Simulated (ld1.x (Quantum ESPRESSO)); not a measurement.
# How hard is this Sb (Z = 51) RRKJ potential?

| Item | Value |
| --- | --- |
| Element | Sb |
| Generator | ld1.x (Quantum ESPRESSO) 7.5 |
| Type | norm-conserving RRKJ (Kleinman–Bylander form) |
| Functional | LDA (PZ) |
| Relativity | scalar-relativistic |
| Frozen core | [Ar] 3d10 |
| Valence charge | 23 |
| Reference configuration | 4s2 4p6 4d10 5s2 5p3 |
| Partial waves | 4s (bound): rc 1.25 bohr; 4p (bound): rc 1.25 bohr; 4d (bound): rc 1.35 bohr |
| Local potential | all-electron potential smoothed inside 1.20 bohr (lloc = -1) |
| Core correction | Bessel-smoothed model core inside 1.20 bohr |
| rho0 | 0.01 |

Occupied shells without a wave of their own: 5p, 5s. They enter only through the test configuration that unscreens the potential, and ld1.x also counts them in the model core charge.

The pseudo-atom Hamiltonian at the reference potential is diagonalised in spherical Bessel functions j_l(qr) that vanish at 20 bohr, with q² up to the cutoff. All-electron valence levels (Ry): 4s -10.9139, 5s -0.9620, 4p -7.4675, 5p -0.3674, 4d -2.4660.

Q: How do the lowest levels (Ry) of each channel move with the cutoff, and are there ghosts?

A:

| cutoff (Ry) | s #1 | s #2 | p #1 | p #2 | d #1 | d #2 | f #1 | Σ f·Δε (mRy) |
| --- | --- | --- | --- | --- | --- | --- | --- | --- |
| 8 | -8.8216 | -0.6085 | -3.4896 | -0.0904 | -0.0926 | 0.0687 | 0.1109 | 53279.4 |
| 18 | -9.1740 | -0.6985 | -6.3793 | -0.2565 | -0.8323 | 0.0588 | 0.1109 | 27160.7 |
| 40 | -10.2769 | -0.8330 | -7.4496 | -0.3626 | -2.1252 | 0.0542 | 0.1109 | 5016.0 |
| 60 | -10.7856 | -0.9159 | -7.4582 | -0.3643 | -2.4301 | 0.0532 | 0.1109 | 727.9 |
| 110 | -10.9138 | -0.9415 | -7.4674 | -0.3649 | -2.4662 | 0.0531 | 0.1109 | 2.4 |
| 180 | -10.9139 | -0.9415 | -7.4676 | -0.3650 | -2.4662 | 0.0531 | 0.1109 | 0.4 |
| 400 | -10.9139 | -0.9415 | -7.4676 | -0.3650 | -2.4662 | 0.0531 | 0.1109 | 0.0 |

Result: no extra level below or beside the all-electron valence levels (s, p, d, f tested); 10 mRy is reached at 100 Ry and 1 mRy at 140 Ry.

The potential misses its own reference levels by up to 0.3 eV. ld1.x takes every shell without a wave as core, so the model core holds the 5p, 5s electrons as well and exchange and correlation see them twice. This cancels in the reference configuration, but the file is broken for other ones, and its errors say nothing about a proper core correction. Its largest configuration-test error is -1329 meV.

The calculation behind this took 7.3 s on one thread (processor not recorded).
